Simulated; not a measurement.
Reactions of `F[CH2][GeH]([F])[SiH3]`.

Program: an electronic-structure code. Geometries: PBE0-D4/def2-TZVP. ΔE: electronic, gas phase. CCSD(T)/CBS is the MP2 limit (def2-TZVPP, def2-QZVPP) plus CCSD(T) − MP2 in def2-TZVPP, frozen cores. DFT in def2-TZVPP. def2 core potentials past Kr. For Ge, Sn outer-core shells are correlated without core-valence functions, which leaves a few kJ/mol of doubt a bond. Scalar relativity is left out up to krypton. Each species was taken in one conformer, which may not be the lowest.

```
                                                                                   reaction  ωB97X-V (kcal/mol)  CCSD/CBS(def2) (kcal/mol)  B2PLYP (kcal/mol)  r2SCAN-D4 (kcal/mol)  CCSD(T)/CBS(def2) (kcal/mol)
               `F[CH2][GeH]([F])[SiH3]` + `C[BH][AlH2]` → `[F][GeH]([AlH2])[SiH3]` + `CBCF`               -21.4                      -22.0              -22.5                 -23.1                         -21.8
            `F[CH2][GeH]([F])[SiH3]` + `C[O][AlH2]` → `C[O][AlH][CH2]F` + `[F][GeH2][SiH3]`                -0.7                       -0.7               -1.0                  -1.2                          -0.6
`F[CH2][GeH]([F])[SiH3]` + `[BH2][SnH2][OH]` → `[OH][GeH]([F])[SiH3]` + `[BH2][SnH2][CH2]F`                -3.8                       -3.8               -4.1                  -3.8                          -3.8
                         `F[CH2][GeH]([F])[SiH3]` + `O=CCO` → `O=CCOCF` + `[F][GeH2][SiH3]`                 4.3                        5.9                5.1                   5.1                           6.0
```

Largest T1 diagnostic: 0.014, for `O=CCO`.

Wall times of runs on species here (8 to 11 atoms): PBE0-D4/def2-TZVPP single point (12 runs), 0.9 to 6 s each; PBE0-D4/def2-TZVP vibrational analysis (7 runs), 27 to 94 s each. They ran on 2 to 4 threads of various AMD EPYC, Arm Neoverse and Intel Xeon processors. The hosts were shared, so the times are rough. The program was a development build.
